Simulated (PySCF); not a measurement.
CH3Si, charge +1, singlet, geometry from GFN2-xTB (a state made from the parent by changing its charge). Base run: PySCF with MP2/6-31G.

Input for PySCF:
```python
from pyscf import gto, scf, mp

mol = gto.M(
    atom='''
C    -1.084175    0.007281   -0.006793
Si    0.783881   -0.005264    0.004912
H    -1.488756   -0.601483   -0.825077
H    -1.482201    1.022178   -0.130998
H    -1.498325   -0.390682    0.928073
''',
    basis='6-31g',
    charge=1,
    spin=0,
    verbose=4,
)

mf = scf.RHF(mol)
mf.kernel()

pt = mp.MP2(mf)
pt.kernel()
print('E(MP2) = %.10f' % pt.e_tot)
mf.analyze()
```

The base was run again with changes. Order these runs by total energy, lowest first: method = cisd | frozen = 7 | method = ccsd(t) | method = ccsd.

method = ccsd(t) (ΔE vs base (kcal/mol) -19.08), method = ccsd (ΔE vs base (kcal/mol) -17.06), method = cisd (ΔE vs base (kcal/mol) -10.46), frozen = 7 (ΔE vs base (kcal/mol) 23.96)
